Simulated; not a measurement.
`COCCO` + `O[SiH2]S` → `CO[SiH2]S` + `OCCO`  (substitution at a C–O bond)

Computed with an electronic-structure code on PBE0-D4/def2-TZVP structures; ΔE is electronic, products minus reactants. CBS: MP2 limit from def2 TZ/QZ plus the TZ coupled-cluster correction, frozen cores. This one scheme is used for every species. DFT in def2-TZVPP. One conformer a species, not always the lowest.

(1) Is it downhill or uphill in electronic energy at CCSD(T)/CBS, and by how much? (Best estimate.)

(2) What do these levels give: PBE-D4, r2SCAN-D4, PBE0-D4, B2PLYP, MP2/def2-QZVPP, SCS-MP2/def2-QZVPP? (An estimate is asked.)

Largest T1 diagnostic among the species: 0.011.

## Answers

(1) The program gave: Uphill: ΔE = +24.3 kJ/mol.

(2) The program gave: PBE-D4 23.2, r2SCAN-D4 24.9, PBE0-D4 23.5, B2PLYP 24.3, MP2/def2-QZVPP 26.0, SCS-MP2/def2-QZVPP 24.8 kJ/mol.

Wall times of runs on species here: PBE0-D4/def2-TZVP vibrational analysis (2 runs), 42 s to 1.9 min each. They ran on 2 threads of AMD EPYC 7571 or AMD EPYC 7R13, plus one NVIDIA H100 GPU for one of the runs. Shared hosts and GPUs; development build.
